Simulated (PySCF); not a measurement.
Species: `C=C(C)CC(Cl)(Cl)Cl`. The columns A, B, C and D hold Mulliken, IAO, Hirshfeld and ESP-fitted charges (e) of one PBE0/pcSseg-1 density (PySCF), in a shuffled order. Coordinates in Å (GFN2-xTB); the density's dipole moment is (-1.64, 0.50, -0.99) D.

```csv
atom,x,y,z,A,B,C,D
C1,-1.295,1.328,0.421,-0.021,-0.319,-0.596,-0.107
C2,-0.682,0.285,-0.115,-0.497,+0.023,+0.365,+0.005
C3,-1.348,-1.046,-0.274,-0.125,-0.428,-0.517,-0.128
C4,0.744,0.404,-0.602,+0.023,-0.269,-0.520,-0.090
C5,1.762,-0.244,0.327,-0.391,+0.032,-0.474,+0.105
Cl6,1.502,0.260,2.010,+0.048,-0.034,+0.112,-0.030
Cl7,3.411,0.255,-0.154,+0.032,-0.051,+0.072,-0.044
Cl8,1.707,-2.017,0.255,+0.030,-0.039,+0.086,-0.013
H9,-2.313,1.268,0.765,+0.107,+0.150,+0.224,+0.048
H10,-0.808,2.280,0.543,+0.104,+0.148,+0.226,+0.043
H11,-2.425,-0.948,-0.172,+0.120,+0.149,+0.147,+0.048
H12,-0.996,-1.738,0.490,+0.145,+0.158,+0.184,+0.029
H13,-1.120,-1.479,-1.246,+0.118,+0.147,+0.152,+0.041
H14,0.850,-0.059,-1.587,+0.157,+0.166,+0.280,+0.047
H15,1.008,1.460,-0.684,+0.153,+0.167,+0.260,+0.046
```

Question: Which column most likely holds the ESP-fitted charges?

Answer: C. Σ q r misses the density's dipole by 0.05 D (C), 0.22 D (B), 0.91 D (A), 1.65 D (D). Charges fitted to the outside potential are the only set here that is tied to the molecule's multipoles.

Question: And the Hirshfeld charges?

Answer: D. The mean sizes are 0.055 e (D), 0.138 e (A), 0.152 e (B), 0.281 e (C), and Hirshfeld charges are commonly the smallest of these schemes.

As computed, A = Mulliken, B = IAO, C = ESP-fitted, D = Hirshfeld. Hydrogens on carbon: Mulliken +0.10 to +0.16, IAO +0.15 to +0.17, ESP-fitted +0.15 to +0.28, Hirshfeld +0.03 to +0.05 e.

The Mulliken scheme gives each basis function's population to the atom it is centred on and halves the overlap population of two atoms between them. The ESP scheme fits charges at the nuclei, held to the total charge, to the electrostatic potential on points at 1.4 to 2.0 times the van der Waals radii.

Geometry: GFN2-xTB, one conformer, isolated molecule.

Conformer computed: `[CH2:1]=[C:2]([CH3:3])[CH2:4][C:5]([Cl:6])([Cl:7])[Cl:8]`: C1–C2–C4–C5 104°, C2–C4–C5–Cl6 -49°.

Time and hardware: the PBE0/pcSseg-1 NMR shielding run behind this (15 atoms in its input) took 52 s (wall time) on one thread of Arm Neoverse N1, with a peak memory of 0.9 GiB. The host was shared with other jobs, which can slow a run.
